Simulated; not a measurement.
`[OH][Ga]([Cl])[Cl]` + `O=C/C=C\O` → `[Cl][Ga-]1([Cl])[O]C=CC=[O+]1` + H₂O at 400 K and 1 bar (ligand exchange at a Ga–O bond).

Program: an electronic-structure code. Geometries: PBE0-D4/def2-TZVP. ΔE: electronic, gas phase. CCSD(T)/CBS adds triple-zeta CCSD(T) − MP2 to the extrapolated MP2 energy (def2 sets, frozen cores). This one scheme is used for every species. For Ga outer-core shells are correlated without core-valence functions, which leaves a few kJ/mol of doubt a bond. Scalar relativity is left out up to krypton. Each species was taken in one conformer, which may not be the lowest.

```
                        species  CCSD(T)/CBS energy (Eh)  H − E (kJ/mol)  S (J/(mol·K))
           `[OH][Ga]([Cl])[Cl]`              -2919.41483            69.2          359.8
                    `O=C/C=C\O`               -266.88308           200.8          313.0
`[Cl][Ga-]1([Cl])[O]C=CC=[O+]1`              -3109.96110           201.8          445.4
                            H₂O                -76.37941            69.8          198.6
```

H − E and S are ideal-gas, rigid-rotor, harmonic terms from PBE0-D4/def2-TZVP, for one conformer and one mirror image of each species. 1 Eh = 2625.50 kJ/mol, R = 8.31446 J/(mol·K).

Problem. By hand: ΔE, ΔH, ΔS and ΔG.

Solution. ΔE = (-3109.96110) + (-76.37941) − (-2919.41483) − (-266.88308) = -0.04260 Eh = -111.8 kJ/mol. Δ(H − E) = 201.8 + 69.8 − 69.2 − 200.8 = 1.6, so ΔH = -110.2 kJ/mol. ΔS = 445.4 + 198.6 − 359.8 − 313.0 = -28.8 J/(mol·K). ΔG = -110.2 − 400 × (-28.8)/1000 = -98.7 kJ/mol.

Problem. By hand: the equilibrium constant, and the temperature at which ΔG would vanish if ΔH and ΔS stayed fixed.

Solution. log₁₀ K = −ΔG/(RT ln 10) = 12.9. ΔG = 0 at ΔH/ΔS = 3826 K, far beyond where these terms or the molecules hold.

ΔH outweighs TΔS. A doubt of 5 kJ/mol in ΔE shifts log₁₀ K by 0.7 here. Other conformers and mirror images would add mixing entropy, several J/(mol·K) or more a flexible species. Modes under 60 cm⁻¹, often nearly free rotors, make the harmonic entropy too high. These are equilibria of isolated gas molecules and say nothing of rates. Largest T1 diagnostic: 0.018 (customary marks: 0.02 for closed shells, 0.045 for open ones).

Wall-clock times of runs on species here (3 to 11 atoms): PBE0-D4/def2-TZVP relaxation (4 runs), 0.8 to 46 s each on 2 to 3 threads, plus one NVIDIA H100 GPU for one of the runs; PBE0-D4/def2-TZVP vibrational analysis (4 runs), 0.8 s to 3 min each on 2 to 3 threads, plus one NVIDIA H100 GPU for one of the runs. The processor wasn't recorded. Some GPUs were shared, and the program was a development build.
